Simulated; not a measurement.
One group Y is varied and pulled off as a radical: Y-Bi(OH)2. All species are isolated molecules in the gas phase. Each species was relaxed from one start; no search for lower structures was made at this level. In the def2 sets, heavy atoms carry core potentials. Strings in code marks are SMILES.

Method: PBE-D3(BJ)/def2-TZVP // PBE0-D3(BJ)/def2-SVP. All candidates: neutral, multiplicity 1.

- HOMO–LUMO gap = 3.93 eV
- HOMO = -5.54 eV
- vertical ionisation energy (Delta-SCF) = 8.10 eV

### Question
Identify which member has these values.
A) `C=CC[CH2][Bi]([OH])[OH]`
B) `[OH][Bi]([OH])[CH2]C(F)(F)F`
C) `C[C](C)(C)[Bi]([OH])[OH]`
D) `C=[CH][Bi]([OH])[OH]`

### Answer
C, `C[C](C)(C)[Bi]([OH])[OH]`. The others give `C=CC[CH2][Bi]([OH])[OH]`: 4.41 eV, -6.03 eV, 8.47 eV; `[OH][Bi]([OH])[CH2]C(F)(F)F`: 4.47 eV, -6.43 eV, 9.34 eV; `C=[CH][Bi]([OH])[OH]`: 4.15 eV, -6.20 eV, 9.08 eV
